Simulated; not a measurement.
input.yaml

```yaml
crystal:
  periodic: [false, false, false]
  atoms:
    - { symbol: B, position_ang: [-0.00404, 0.220633, -0.041768] }
    - { symbol: H, position_ang: [-0.011451, 0.683235, 1.073074] }
    - { symbol: H, position_ang: [1.038848, 0.146001, -0.640701] }
    - { symbol: H, position_ang: [-1.04805, 0.07611, -0.625762] }
    - { symbol: Br, position_ang: [0.086119, -2.278305, 0.818499] }
    - { symbol: H, position_ang: [0.074574, -1.932974, 2.205858] }
basis:
  gaussian: { orbitals: def2-SVP }
hamiltonian:
  xc: b3lyp
neb:
  order_check: false
  images: 5
  f_tol: 0.05
  max_iterations: 60
  final_atoms:
    - { symbol: B, position_ang: [0.0196893, -0.58843006, -0.61727233] }
    - { symbol: H, position_ang: [0.00357566, 0.40317704, 2.6070564] }
    - { symbol: H, position_ang: [1.05863524, 0.01060216, -0.64778367] }
    - { symbol: H, position_ang: [-1.05849982, -0.06278526, -0.63684882] }
    - { symbol: Br, position_ang: [0.08597364, -2.49068825, -0.54911116] }
    - { symbol: H, position_ang: [0.02662598, -0.35717563, 2.63315958] }
  initial_path:
    images:
      - { positions_ang: [[-0.00404, 0.220633, -0.041768], [-0.011451, 0.683235, 1.073074], [1.038848, 0.146001, -0.640701], [-1.04805, 0.07611, -0.625762], [0.086119, -2.278305, 0.818499], [0.074574, -1.932974, 2.205858]] }
      - { positions_ang: [[-0.00367997, 0.15167648, -0.02256122], [-0.00762969, 0.44451175, 1.2337631], [1.03469243, 0.10933339, -0.62071264], [-1.0435661, 0.05994456, -0.60951131], [0.09246699, -2.26076194, 0.77431447], [0.06371635, -1.59000424, 2.0339076]] }
      - { positions_ang: [[-0.00331994, 0.08271996, -0.00335443], [-0.00380839, 0.20578851, 1.39445219], [1.03053685, 0.07266577, -0.60072429], [-1.0390822, 0.04377913, -0.59326061], [0.09881499, -2.24321888, 0.73012994], [0.0528587, -1.24703449, 1.8619572]] }
      - { positions_ang: [[-0.00295992, 0.01376344, 0.01585235], [1.292e-05, -0.03293474, 1.55514129], [1.02638128, 0.03599816, -0.58073593], [-1.0345983, 0.02761369, -0.57700992], [0.10516298, -2.22567582, 0.6859454], [0.04200104, -0.90406473, 1.6900068]] }
      - { positions_ang: [[0.00458982, -0.18696772, -0.19518921], [0.0012005, 0.11243585, 1.90577966], [1.0371326, 0.02753282, -0.60308518], [-1.04256548, -0.00251929, -0.59695622], [0.09876653, -2.3140133, 0.27425988], [0.03687602, -0.72176836, 2.00439106]] }
      - { positions_ang: [[0.01213956, -0.38769889, -0.40623077], [0.00238808, 0.25780645, 2.25641803], [1.04788392, 0.01906749, -0.62543442], [-1.05053265, -0.03265227, -0.61690252], [0.09237009, -2.40235078, -0.13742564], [0.031751, -0.53947199, 2.31877532]] }
      - { positions_ang: [[0.0196893, -0.58843006, -0.61727233], [0.00357566, 0.40317704, 2.6070564], [1.05863524, 0.01060216, -0.64778367], [-1.05849982, -0.06278526, -0.63684882], [0.08597364, -2.49068825, -0.54911116], [0.02662598, -0.35717563, 2.63315958]] }
```

Run as:

```bash
$ dft run input.yaml --threads 1 --pin off --max-ram 2048MiB --backend cpu --events-out ev --progress --plain --runs-dir out
```

Hardware: 1 thread of Intel(R) Xeon(R) Platinum 8488C (Sapphire Rapids), on a shared host.

Task: Roughly how long does this run take, and how much memory?

Result: 73 s, with a peak of 0.13 GiB, for 9 band iterations.
